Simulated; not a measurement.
**Nudged elastic band run: BBrH4**

The input (input.yaml):

```yaml
crystal:
  periodic: [false, false, false]
  atoms:
    - { symbol: B, position_ang: [0.025885, 0.145055, 0.005334] }
    - { symbol: H, position_ang: [0.195004, 0.768443, 1.022432] }
    - { symbol: H, position_ang: [0.927887, 0.100119, -0.795164] }
    - { symbol: H, position_ang: [-1.096138, -0.061884, -0.379212] }
    - { symbol: Br, position_ang: [0.481804, -2.042475, 0.899798] }
    - { symbol: H, position_ang: [-0.398442, -1.994558, 2.036012] }
basis:
  gaussian: { orbitals: def2-TZVP }
hamiltonian:
  xc: revpbe
neb:
  order_check: false
  images: 7
  f_tol: 0.05
  max_iterations: 60
  optimiser: fire
  climbing: true
  final_atoms:
    - { symbol: B, position_ang: [0.14276162, -0.63597494, -0.83169049] }
    - { symbol: H, position_ang: [-0.34520848, 0.48007432, 2.99442769] }
    - { symbol: H, position_ang: [1.07565213, 0.10511775, -0.72282658] }
    - { symbol: H, position_ang: [-1.00041586, -0.2861302, -0.87754254] }
    - { symbol: Br, position_ang: [0.50391389, -2.50782075, -0.94420766] }
    - { symbol: H, position_ang: [-0.2407033, -0.24056618, 3.17103958] }
  initial_path:
    images:
      - { positions_ang: [[0.025885, 0.145055, 0.005334], [0.195004, 0.768443, 1.022432], [0.927887, 0.100119, -0.795164], [-1.096138, -0.061884, -0.379212], [0.481804, -2.042475, 0.899798], [-0.398442, -1.994558, 2.036012]] }
      - { positions_ang: [[0.00635428, 0.10728315, 0.00371298], [0.14105273, 0.57677578, 1.1514513], [0.93649514, 0.09426369, -0.75072712], [-1.09487533, -0.07011171, -0.42806412], [0.42261688, -2.08308927, 0.86034652], [-0.27564369, -1.71042164, 1.95248044]] }
      - { positions_ang: [[-0.01317643, 0.06951131, 0.00209195], [0.08710145, 0.38510856, 1.28047061], [0.94510327, 0.08840838, -0.70629023], [-1.09361267, -0.07833941, -0.47691624], [0.36342976, -2.12370354, 0.82089504], [-0.15284539, -1.42628529, 1.86894887]] }
      - { positions_ang: [[-0.03270715, 0.03173946, 0.00047093], [0.03315018, 0.19344133, 1.40948991], [0.95371141, 0.08255307, -0.66185335], [-1.09235, -0.08656712, -0.52576835], [0.30424264, -2.16431781, 0.78144356], [-0.03004708, -1.14214893, 1.78541731]] }
      - { positions_ang: [[-0.05223787, -0.00603239, -0.0011501], [-0.02080109, 0.00177411, 1.53850921], [0.96231954, 0.07669776, -0.61741647], [-1.09108733, -0.09479483, -0.57462047], [0.24505552, -2.20493208, 0.74199208], [0.09275122, -0.85801258, 1.70188575]] }
      - { positions_ang: [[-0.003488, -0.16351803, -0.2087852], [-0.10190294, 0.12134916, 1.90248883], [0.99065269, 0.08380276, -0.64376899], [-1.06841946, -0.14262867, -0.65035099], [0.30977012, -2.28065425, 0.32044214], [0.00938759, -0.70365098, 2.06917421]] }
      - { positions_ang: [[0.04526187, -0.32100366, -0.4164203], [-0.18300479, 0.24092422, 2.26646845], [1.01898584, 0.09090775, -0.67012152], [-1.04575159, -0.19046251, -0.72608151], [0.37448471, -2.35637642, -0.10110779], [-0.07397604, -0.54928938, 2.43646267]] }
      - { positions_ang: [[0.09401175, -0.4784893, -0.62405539], [-0.26410663, 0.36049927, 2.63044807], [1.04731899, 0.09801275, -0.69647405], [-1.02308372, -0.23829635, -0.80181202], [0.4391993, -2.43209858, -0.52265773], [-0.15733967, -0.39492778, 2.80375112]] }
      - { positions_ang: [[0.14276162, -0.63597494, -0.83169049], [-0.34520848, 0.48007432, 2.99442769], [1.07565213, 0.10511775, -0.72282658], [-1.00041586, -0.2861302, -0.87754254], [0.50391389, -2.50782075, -0.94420766], [-0.2407033, -0.24056618, 3.17103958]] }
```

Command:

```bash
$ dft run input.yaml --threads 2 --pin off --max-ram 3072MiB --backend cpu --events-out ev --progress --plain --runs-dir out
```

Output, in part (warnings, iteration lines, the closing report on the highest movable image, with atoms numbered from 0):

```
NEB end point (image 0): max|allowed force component| = 1.585e-2 eV/Å (the criterion of neb.relax_end_points is 1.000e-2)
NEB end point (image 8): max|allowed force component| = 1.255e-2 eV/Å (the criterion of neb.relax_end_points is 1.000e-2)
NEB iter   1: max|band force component| = 4.252e0 eV/Å  barrier→ = 1.4440 eV  barrier← = 2.0979 eV  Δτ_max = 0.0634 Å  (232 SCF iters)
NEB iter   2: max|band force component| = 3.198e0 eV/Å  barrier→ = 1.1984 eV  barrier← = 1.8522 eV  Δτ_max = 0.1090 Å  (204 SCF iters)
NEB iter   3: max|band force component| = 2.351e0 eV/Å  barrier→ = 0.9034 eV  barrier← = 1.5572 eV  Δτ_max = 0.0086 Å  (203 SCF iters)
NEB iter   4: max|band force component| = 1.960e0 eV/Å  barrier→ = 0.8785 eV  barrier← = 1.5323 eV  Δτ_max = 0.0150 Å  (211 SCF iters)
NEB iter   5: max|band force component| = 1.867e0 eV/Å  barrier→ = 0.8281 eV  barrier← = 1.4819 eV  Δτ_max = 0.0219 Å  (209 SCF iters)
NEB iter   6: max|band force component| = 1.722e0 eV/Å  barrier→ = 0.7508 eV  barrier← = 1.4047 eV  Δτ_max = 0.0289 Å  (206 SCF iters)
NEB iter   7: max|band force component| = 1.510e0 eV/Å  barrier→ = 0.6461 eV  barrier← = 1.3000 eV  Δτ_max = 0.0058 Å  (205 SCF iters)
NEB iter   8: max|band force component| = 1.469e0 eV/Å  barrier→ = 0.6224 eV  barrier← = 1.2763 eV  Δτ_max = 0.0116 Å  (185 SCF iters)
NEB iter   9: max|band force component| = 1.385e0 eV/Å  barrier→ = 0.5754 eV  barrier← = 1.2292 eV  Δτ_max = 0.0175 Å  (210 SCF iters)
NEB iter  10: max|band force component| = 1.254e0 eV/Å  barrier→ = 0.5057 eV  barrier← = 1.1596 eV  Δτ_max = 0.0231 Å  (209 SCF iters)
NEB iter  11: max|band force component| = 1.066e0 eV/Å  barrier→ = 0.4158 eV  barrier← = 1.0696 eV  Δτ_max = 0.0050 Å  (210 SCF iters)
NEB iter  12: max|band force component| = 1.036e0 eV/Å  barrier→ = 0.3961 eV  barrier← = 1.0500 eV  Δτ_max = 0.0099 Å  (159 SCF iters)
NEB iter  13: max|band force component| = 9.993e-1 eV/Å  barrier→ = 0.3578 eV  barrier← = 1.0116 eV  Δτ_max = 0.0145 Å  (185 SCF iters)
NEB iter  14: max|band force component| = 9.345e-1 eV/Å  barrier→ = 0.3192 eV  barrier← = 0.9730 eV  Δτ_max = 0.0188 Å  (203 SCF iters)
NEB iter  15: max|band force component| = 8.599e-1 eV/Å  barrier→ = 0.3063 eV  barrier← = 0.9601 eV  Δτ_max = 0.0227 Å  (202 SCF iters)
NEB iter  16: max|band force component| = 7.594e-1 eV/Å  barrier→ = 0.2912 eV  barrier← = 0.9450 eV  Δτ_max = 0.0263 Å  (192 SCF iters)
NEB iter  17: max|band force component| = 6.944e-1 eV/Å  barrier→ = 0.2746 eV  barrier← = 0.9284 eV  Δτ_max = 0.0326 Å  (193 SCF iters)
NEB iter  18: max|band force component| = 6.484e-1 eV/Å  barrier→ = 0.2556 eV  barrier← = 0.9094 eV  Δτ_max = 0.0394 Å  (207 SCF iters)
NEB iter  19: max|band force component| = 6.101e-1 eV/Å  barrier→ = 0.2354 eV  barrier← = 0.8892 eV  Δτ_max = 0.0037 Å  (208 SCF iters)
NEB iter  20: max|band force component| = 6.054e-1 eV/Å  barrier→ = 0.2333 eV  barrier← = 0.8871 eV  Δτ_max = 0.0074 Å  (157 SCF iters)
NEB iter  21: max|band force component| = 5.971e-1 eV/Å  barrier→ = 0.2292 eV  barrier← = 0.8830 eV  Δτ_max = 0.0110 Å  (179 SCF iters)
NEB iter  22: max|band force component| = 5.871e-1 eV/Å  barrier→ = 0.2234 eV  barrier← = 0.8772 eV  Δτ_max = 0.0036 Å  (185 SCF iters)
NEB iter  23: max|band force component| = 5.842e-1 eV/Å  barrier→ = 0.2216 eV  barrier← = 0.8755 eV  Δτ_max = 0.0072 Å  (147 SCF iters)
NEB iter  24: max|band force component| = 5.788e-1 eV/Å  barrier→ = 0.2183 eV  barrier← = 0.8721 eV  Δτ_max = 0.0109 Å  (176 SCF iters)
NEB iter  25: max|band force component| = 5.715e-1 eV/Å  barrier→ = 0.2134 eV  barrier← = 0.8673 eV  Δτ_max = 0.0145 Å  (184 SCF iters)
NEB iter  26: max|band force component| = 5.628e-1 eV/Å  barrier→ = 0.2075 eV  barrier← = 0.8613 eV  Δτ_max = 0.0181 Å  (180 SCF iters)
NEB iter  27: max|band force component| = 5.525e-1 eV/Å  barrier→ = 0.2006 eV  barrier← = 0.8545 eV  Δτ_max = 0.0217 Å  (188 SCF iters)
NEB iter  28: max|band force component| = 5.396e-1 eV/Å  barrier→ = 0.1935 eV  barrier← = 0.8473 eV  Δτ_max = 0.0283 Å  (188 SCF iters)
NEB iter  29: max|band force component| = 5.198e-1 eV/Å  barrier→ = 0.1857 eV  barrier← = 0.8395 eV  Δτ_max = 0.0040 Å  (196 SCF iters)
NEB iter  30: max|band force component| = 5.092e-1 eV/Å  barrier→ = 0.1848 eV  barrier← = 0.8387 eV  Δτ_max = 0.0080 Å  (146 SCF iters)
NEB iter  31: max|band force component| = 3.421e-1 eV/Å  barrier→ = 0.1833 eV  barrier← = 0.8371 eV  CI = image 3  Δτ_max = 0.0075 Å  (167 SCF iters)
NEB iter  32: max|band force component| = 3.304e-1 eV/Å  barrier→ = 0.1815 eV  barrier← = 0.8354 eV  CI = image 3  Δτ_max = 0.0099 Å  (184 SCF iters)
NEB iter  33: max|band force component| = 3.151e-1 eV/Å  barrier→ = 0.1798 eV  barrier← = 0.8336 eV  CI = image 3  Δτ_max = 0.0120 Å  (189 SCF iters)
NEB iter  34: max|band force component| = 2.964e-1 eV/Å  barrier→ = 0.1782 eV  barrier← = 0.8321 eV  CI = image 3  Δτ_max = 0.0142 Å  (189 SCF iters)
NEB iter  35: max|band force component| = 2.748e-1 eV/Å  barrier→ = 0.1769 eV  barrier← = 0.8307 eV  CI = image 3  Δτ_max = 0.0181 Å  (196 SCF iters)
NEB iter  36: max|band force component| = 2.478e-1 eV/Å  barrier→ = 0.1757 eV  barrier← = 0.8295 eV  CI = image 3  Δτ_max = 0.0227 Å  (194 SCF iters)
NEB iter  37: max|band force component| = 2.147e-1 eV/Å  barrier→ = 0.1747 eV  barrier← = 0.8286 eV  CI = image 3  Δτ_max = 0.0021 Å  (196 SCF iters)
NEB iter  38: max|band force component| = 2.099e-1 eV/Å  barrier→ = 0.1747 eV  barrier← = 0.8286 eV  CI = image 3  Δτ_max = 0.0042 Å  (138 SCF iters)
NEB iter  39: max|band force component| = 2.005e-1 eV/Å  barrier→ = 0.1747 eV  barrier← = 0.8285 eV  CI = image 3  Δτ_max = 0.0062 Å  (158 SCF iters)
NEB iter  40: max|band force component| = 1.869e-1 eV/Å  barrier→ = 0.1747 eV  barrier← = 0.8285 eV  CI = image 3  Δτ_max = 0.0081 Å  (157 SCF iters)
NEB iter  41: max|band force component| = 1.696e-1 eV/Å  barrier→ = 0.1747 eV  barrier← = 0.8285 eV  CI = image 3  Δτ_max = 0.0098 Å  (175 SCF iters)
NEB iter  42: max|band force component| = 1.496e-1 eV/Å  barrier→ = 0.1746 eV  barrier← = 0.8285 eV  CI = image 3  Δτ_max = 0.0112 Å  (183 SCF iters)
NEB iter  43: max|band force component| = 1.278e-1 eV/Å  barrier→ = 0.1746 eV  barrier← = 0.8285 eV  CI = image 3  Δτ_max = 0.0138 Å  (183 SCF iters)
NEB iter  44: max|band force component| = 1.029e-1 eV/Å  barrier→ = 0.1746 eV  barrier← = 0.8285 eV  CI = image 3  Δτ_max = 0.0163 Å  (190 SCF iters)
NEB iter  45: max|band force component| = 8.429e-2 eV/Å  barrier→ = 0.1746 eV  barrier← = 0.8285 eV  CI = image 3  Δτ_max = 0.0186 Å  (188 SCF iters)
NEB iter  46: max|band force component| = 8.118e-2 eV/Å  barrier→ = 0.1746 eV  barrier← = 0.8285 eV  CI = image 3  Δτ_max = 0.0202 Å  (187 SCF iters)
NEB iter  47: max|band force component| = 7.754e-2 eV/Å  barrier→ = 0.1746 eV  barrier← = 0.8285 eV  CI = image 3  Δτ_max = 0.0208 Å  (189 SCF iters)
NEB iter  48: max|band force component| = 7.297e-2 eV/Å  barrier→ = 0.1746 eV  barrier← = 0.8284 eV  CI = image 3  Δτ_max = 0.0241 Å  (188 SCF iters)
NEB iter  49: max|band force component| = 6.689e-2 eV/Å  barrier→ = 0.1745 eV  barrier← = 0.8284 eV  CI = image 3  Δτ_max = 0.0020 Å  (196 SCF iters)
NEB iter  50: max|band force component| = 6.496e-2 eV/Å  barrier→ = 0.1745 eV  barrier← = 0.8284 eV  CI = image 3  Δτ_max = 0.0041 Å  (138 SCF iters)
NEB iter  51: max|band force component| = 6.195e-2 eV/Å  barrier→ = 0.1745 eV  barrier← = 0.8283 eV  CI = image 3  Δτ_max = 0.0060 Å  (157 SCF iters)
NEB iter  52: max|band force component| = 5.876e-2 eV/Å  barrier→ = 0.1744 eV  barrier← = 0.8283 eV  CI = image 3  Δτ_max = 0.0079 Å  (159 SCF iters)
NEB iter  53: max|band force component| = 5.569e-2 eV/Å  barrier→ = 0.1744 eV  barrier← = 0.8282 eV  CI = image 3  Δτ_max = 0.0097 Å  (168 SCF iters)
NEB iter  54: max|band force component| = 5.267e-2 eV/Å  barrier→ = 0.1743 eV  barrier← = 0.8282 eV  CI = image 3  Δτ_max = 0.0114 Å  (180 SCF iters)
NEB iter  55: max|band force component| = 4.935e-2 eV/Å  barrier→ = 0.1743 eV  barrier← = 0.8281 eV  CI = image 3  Δτ_max = 0.0000 Å  (380 SCF iters)
Total energy: -70780.62671985 eV, -2601.1400551224 hartree
Atom 0 at    -0.040698    -0.002636     0.106827 Å, force    -0.002688     0.003283    -0.001188 eV/Å
Atom 1 at    -0.046604     0.380190     1.278746 Å, force    -0.003323     0.001843    -0.002423 eV/Å
Atom 2 at     0.994300     0.115749    -0.481372 Å, force    -0.001721    -0.000870     0.002000 eV/Å
Atom 3 at    -1.109710    -0.111250    -0.419033 Å, force     0.002370     0.002022    -0.001711 eV/Å
Atom 4 at     0.238833    -2.418496     0.841508 Å, force    -0.002473     0.000000     0.002134 eV/Å
Atom 5 at     0.099879    -1.048857     1.462525 Å, force     0.007836    -0.006279     0.001188 eV/Å
Dipole moment:     0.003999    -0.007246     0.136798 e Å
```

The run converged. Another band between the same ends (7 images) ends at a top of the same energy, where a vibrational analysis finds 1 clearly imaginary mode. The orbitals stay closed-shell, which can raise the energy where a bond breaks towards radicals; this wasn't checked here.

Final band (atoms are numbered from 1 in the order of the input):

```
image  path coordinate (Å)  energy (eV)  B1–H2 (Å)  Br5–H6 (Å)  H2–H6 (Å)
    0                 0.00        0.000       1.20        1.44       3.00
    1                 0.54        0.036       1.21        1.43       2.51
    2                 1.08        0.128       1.21        1.44       1.99
    3                 1.63        0.174       1.23        1.51       1.45
    4                 2.40       -0.285       1.44        2.14       0.84
    5                 3.16       -0.492       2.16        2.80       0.76
    6                 3.92       -0.609       2.85        3.26       0.75
    7                 4.68       -0.648       3.46        3.93       0.75
    8                 5.44       -0.654       4.02        4.76       0.75
```

Run time: 12 min on 2 threads of Intel(R) Xeon(R) Platinum 8259CL CPU @ 2.50GHz (Skylake/Cascade Lake) (shared host), peak memory 0.18 GiB.
